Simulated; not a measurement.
Results of a calculation; reference values are marked as such.
Species: neutral osmium. Configuration: [Kr] 4d10 4f14 5s2 5p5.75 5d6 6s2 6d0.25 (fractional occupations, a model configuration). Level of theory: Dirac Kohn-Sham, PBE, spin-unpolarised, spherical densities, finite nucleus; open shells fill j = l - 1/2 first; Fermi nuclear charge, rms radius 5.4126 fm (a radial shooting solver on a logarithmic mesh with Libxc functionals).

Radial electron density D(r) = 4 pi r^2 rho(r):

```
   r/bohr * D(r) (the largest magnitude, 140, reaches the edge; | marks zero)
 0.001997 |        *
   0.0024 |           *
 0.002862 |              *
  0.00344 |                  *
 0.004135 |                      *
 0.004971 |                           *
 0.005975 |                               *
 0.007182 |                                   *
 0.008633 |                                       *
  0.01038 |                                         *
  0.01247 |                                          *
  0.01499 |                                         *
  0.01802 |                                       *
  0.02166 |                                     *
  0.02604 |                                     *
   0.0313 |                                        *
  0.03762 |                                              *
  0.04522 |                                                   *
  0.05392 |                                                      *
  0.06481 |                                                    *
  0.07791 |                                              *
  0.09365 |                                          *
   0.1126 |                                           *
   0.1353 |                                                *
   0.1626 |                                                 *
   0.1955 |                                         *
    0.235 |                              *
   0.2825 |                          *
   0.3395 |                             *
   0.4081 |                               *
   0.4906 |                          *
   0.5897 |                  *
   0.7088 |           *
    0.852 |        *
    1.016 |      *
    1.221 |    *
    1.468 |  *
    1.764 | *
    2.121 |*
    2.549 |*
    3.064 |*
    3.683 *
    4.427 *
    5.322 *
    6.397 *
    7.689 *
    9.242 *
    11.11 *
    13.35 *
    16.05 *
    19.14 *
    23.01 *
    27.65 *
    33.24 *
    39.96 *
    48.03 *
```

D(r) has 5 maxima, at r = 0.0121, 0.0548, 0.151, 0.398, 22.8 bohr, and minima at 0.0237, 0.0983, 0.282, 9.24 bohr, inside which lie 2.03, 11.12, 29.93, 75.75 electrons.

Cost: the run behind this needed 0.45 s of wall time on one thread of Arm Neoverse V2. The host was shared with other jobs, which can slow a run.
